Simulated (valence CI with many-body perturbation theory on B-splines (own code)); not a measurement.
Rf⁴¹⁺: electric-dipole lines

Calculated by valence CI with perturbative core correlation (CI+MBPT): three valence electrons over a frozen Dirac-Fock core [Kr] 4d10 4f14, radial functions for each j: 11 s, 11 p, 9 d, 7 f, 5 g, 2 h, 1 i, with the one-electron correlation potential Σ1, the two-electron term Σ2, the three-electron term Σ3, Breit, model QED; selected CI, second order for the rest (own B-spline code, finite nucleus).

No measured spectrum was set against this ion. As an estimate, large intervals hold to a few tenths of a per cent, small ones and those within an open d or f shell to about a per cent. The list stops below the first excitations out of the core. The start configuration was taken from a lighter ion of the sequence.

Lines 1 to 9 of 9 in falling wavelength, among levels below 2442500 cm⁻¹, chosen from the strongest by gf and those to the six lowest levels. Wavelengths and rates use the calculated energies. Electric multipoles are in the length gauge, E1 and E2 with the static RPA response of the core. Weak lines are less certain than strong ones. Lines between different terms over intervals too small for the method are left out, as are lines whose strength nearly cancels. The highest levels of a list are the least certain.

Levels are named by their leading jj configuration (3d3/2^4 stands for four electrons in 3d with j = 3/2), which in mixed levels can hold well under half, so a name can repeat and another be missing. Letters in brackets count levels of one name in rising energy.

| λ vac (nm) | Upper | Lower | A (s⁻¹) | S (a.u.) with core polarisation | S without |
| --- | --- | --- | --- | --- | --- |
| 17.45 | (5s^2 5p3/2) J=3/2 | (5s 5p1/2^2) J=1/2 | 4.14e+07 | 4.34e-04 | 5.03e-04 |
| 14.87 | (5s 5p1/2 5p3/2) J=3/2 [a] | (5s^2 5p3/2) J=3/2 | 3.87e+09 | 2.51e-02 | 2.94e-02 |
| 13.75 | (5s 5p1/2 5p3/2) J=5/2 | (5s^2 5p3/2) J=3/2 | 2.17e+10 | 1.67e-01 | 1.96e-01 |
| 13.17 | (5s 5p1/2^2) J=1/2 | (5s^2 5p1/2) J=1/2 | 4.93e+10 | 1.11e-01 | 1.30e-01 |
| 12.58 | (5s 5p1/2 5p3/2) J=3/2 [b] | (5s^2 5p3/2) J=3/2 | 3.07e+10 | 1.21e-01 | 1.41e-01 |
| 12.49 | (5s 5p1/2 5p3/2) J=1/2 | (5s^2 5p3/2) J=3/2 | 3.61e+10 | 6.94e-02 | 8.11e-02 |
| 4.989 | (5s 5p1/2 5p3/2) J=3/2 [a] | (5s^2 5p1/2) J=1/2 | 1.86e+10 | 4.57e-03 | 5.26e-03 |
| 4.701 | (5s 5p1/2 5p3/2) J=3/2 [b] | (5s^2 5p1/2) J=1/2 | 1.29e+12 | 2.64e-01 | 3.04e-01 |
| 4.689 | (5s 5p1/2 5p3/2) J=1/2 | (5s^2 5p1/2) J=1/2 | 1.97e+12 | 2.00e-01 | 2.31e-01 |

Cost: the run behind this needed 86 s of wall time on one thread of Arm Neoverse V1. The host was shared with other jobs.
